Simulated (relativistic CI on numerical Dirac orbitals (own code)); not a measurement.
Computed by Dirac-Coulomb-Breit CI, orbitals from a KLI potential per configuration, a model potential for QED, unscaled Slater integrals (own radial code, finite nucleus).

Configurations in the expansion (outside the closed core [Ar] 3d10 4s2): 4p6 4d10 4f14, 4p6 4d10 4f13 5s, 4p6 4d10 4f12 5s2, 4p6 4d10 4f13 5p, 4p6 4d10 4f12 5s 5p, 4p6 4d9 4f14 5s, 4p6 4d9 4f13 5s2, 4p6 4d10 4f13 5d, 4p6 4d10 4f12 5s 5d, 4p6 4d10 4f12 5p2, 4p6 4d9 4f13 5s 5p, 4p6 4d9 4f14 5p, 4p6 4d10 4f13 5f, 4p6 4d10 4f12 5p 5d, 4p6 4d8 4f14 5s2, 4p6 4d10 4f13 6s, 4p6 4d9 4f13 5s 5d, 4p6 4d10 4f13 5g, 4p6 4d9 4f13 5p2, 4p5 4d10 4f13 5s2, 4p6 4d9 4f14 5d, 4p6 4d10 4f12 5d2, 4p6 4d10 4f13 6p, 4p6 4d8 4f14 5s 5p, 4p5 4d10 4f14 5s, 4p6 4d9 4f13 5p 5d, 4p6 4d10 4f13 6d, 4p5 4d10 4f13 5s 5p, 4p6 4d9 4f14 5f, 4p6 4d8 4f14 5s 5d, 4p6 4d8 4f14 5p2, 4p6 4d10 4f13 6f, 4p5 4d9 4f14 5s2, 4p6 4d9 4f14 6s, 4p6 4d9 4f13 5d2, 4p6 4d10 4f13 7s. Levels of other configurations are missing.

At this charge energies of transitions that change n are usually good to better than 1 %, and those within a shell (Δn = 0) to a few per cent.

Outline of the computed level scheme of Og LIX. Lowest level of each configuration: 4p6 4d10 4f14 1S_0 at 0.00 eV; 4p6 4d10 4f13 5s 3F°_4 at 453.44 eV; 4p6 4d10 4f13 5p 3D_3 at 580.31 eV; 4p6 4d10 4f12 5s2 3H_6 at 920.47 eV; 4p6 4d10 4f12 5s 5p 5G°_6 at 1032.92 eV; 4p6 4d9 4f14 5s 3D_3 at 1038.65 eV.

Some strong electric-dipole decays among the lowest 45 levels: 4p6 4d10 4f13 5p 3G_5 → 4p6 4d10 4f13 5s 3F°_4 (7.3e+12 s⁻¹); 4p6 4d10 4f13 5p 3G_4 → 4p6 4d10 4f13 5s 3F°_3 (7.3e+12 s⁻¹); 4p6 4d10 4f13 5p 3D_1 → 4p6 4d10 4f13 5s 3F°_2 (6.5e+12 s⁻¹); 4p6 4d9 4f14 5s 3D_3 → 4p6 4d10 4f13 5s 3F°_4 (5.8e+12 s⁻¹); 4p6 4d10 4f13 5p 1F_3 → 4p6 4d10 4f13 5s 1F°_3 (5.1e+12 s⁻¹); 4p6 4d10 4f13 5p 1D_2 → 4p6 4d10 4f13 5s 1F°_3 (4.9e+12 s⁻¹); 4p6 4d9 4f14 5s 1D_2 → 4p6 4d10 4f13 5s 1F°_3 (4.7e+12 s⁻¹); 4p6 4d10 4f13 5p 3F_4 → 4p6 4d10 4f13 5s 3F°_4 (4.4e+12 s⁻¹).

LS names give the leading component of a level, which can be under half, so a name can repeat, a term be missing and a line seem to break the LS rules.

Timing: the calculation behind this needed 11 s of wall time on one thread (processor not recorded).
